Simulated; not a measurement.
The samarium ion Sm3+, configuration [Xe] 4f5 (the NIST ground configuration). Method: scalar-relativistic Kohn-Sham, PBE, spin-polarised, spherical densities, point nucleus; open shells are filled with parallel spins first (spin-orbit coupling, left out, can overturn this in heavy ions); computed with a radial shooting solver on a logarithmic mesh with Libxc functionals.

Radial electron density D(r) = 4 pi r^2 rho(r):

r (bohr),D(r) (e/bohr),spin D(r)
0.002155,12.35,0.0000197
0.002828,18.43,0.0000292
0.003742,27.10,0.0000421
0.004951,38.40,0.0000580
0.006499,51.48,0.0000743
0.008599,65.47,0.0000870
0.01138,76.96,0.0000873
0.01505,82.28,0.0000645
0.01976,80.02,0.00000998
0.02614,73.98,-0.000102
0.03459,74.12,-0.000377
0.04577,87.72,-0.00119
0.06008,105.3,-0.00307
0.07949,106.5,-0.00485
0.1052,88.48,0.00705
0.1392,82.15,0.0884
0.1827,94.48,0.375
0.2417,83.69,1.14
0.3198,47.84,2.57
0.4197,38.86,4.37
0.5554,45.09,5.57
0.7348,31.43,5.25
0.9722,15.83,3.77
1.276,10.55,2.09
1.689,6.433,0.760
2.234,2.210,0.158
2.956,0.3649,0.0181
3.88,0.02700,0.00154
5.134,0.0006040,0.0000795

D(r) has 4 maxima, at r = 0.0158, 0.0699, 0.196, 0.542 bohr, and minima at 0.0302, 0.129, 0.391 bohr, inside which lie 1.94, 11.19, 29.22 electrons.

Time and hardware: the calculation behind this took 0.28 s on one thread (processor not recorded).
